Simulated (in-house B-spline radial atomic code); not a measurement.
## Rf III (Rf2+): [Xe] 4f14 5d10 5f14 6s2 (6p1/2)2 (6p3/2)3 6d1 7s2 (with a hole in an inner shell)

Method: Dirac-Kohn-Sham B3LYP, spherical fractional occupations, Fermi nucleus of rms radius 5.95324 fm. Calculated with an all-electron radial atomic-structure program (B-spline basis).

Screening seen three ways: the hydrogenic charge with the same mean radius, Z_r = [3n² - l(l+1)]/(2<r>), the one with the same energy, Z_e = n√(-2ε), and Slater's rules. Values are occupation-weighted means over j. An effective charge above Z reflects the relativistic contraction of the inner shells.

```csv
shell,electrons,ε (eV),<r> (bohr),Z_r,Z_e,Slater
1s,2,-157330,0.01125,133.37,107.53,103.70
2s,2,-30928,0.04625,129.73,95.36,99.85
2p,6,-25208,0.04463,112.02,86.09,99.85
3s,2,-8136.9,0.1214,111.21,73.37,92.75
3p,6,-6558.9,0.1273,98.20,65.87,92.75
3d,10,-5115.4,0.1187,88.45,58.17,82.85
4s,2,-2242.8,0.2612,91.87,51.36,76.25
4p,6,-1719.8,0.2842,80.93,44.97,76.25
4d,10,-1187.8,0.2969,70.72,37.37,64.85
4f,14,-713.78,0.2855,63.04,28.97,53.45
5s,2,-551.38,0.5267,71.20,31.83,46.35
5p,6,-378.44,0.5951,61.33,26.37,46.35
5d,10,-195.65,0.6904,49.97,18.96,32.85
6s,2,-100.96,1.14,47.37,16.34,14.70
6p,5,-59.358,1.402,37.80,12.53,14.70
5f,14,-40.885,0.9321,33.80,8.67,21.45
7s,2,-21.749,2.797,26.28,8.85,4.85
6d,1,-18.689,2.208,23.09,7.03,5.00
```

The least bound orbital is 6d5/2 at -18.13 eV, while the most diffuse is 7s1/2 (<r> = 2.797 bohr against 2.259 bohr): energy order and size order differ. The part-filled 6p shell lies below the filled 7s shell in orbital energy.

For the 1s electron the small component carries 17.1 % of the norm, the zero-frequency Breit interaction raises the level by 794.4 eV, self-energy by 590.5 eV, and vacuum polarisation lowers it by 179.9 eV.

Caution: exact exchange at fractional occupations of open shells leaves self-interaction of up to several eV.

Cost: the run behind this took 2.1 s on one thread (processor not recorded).
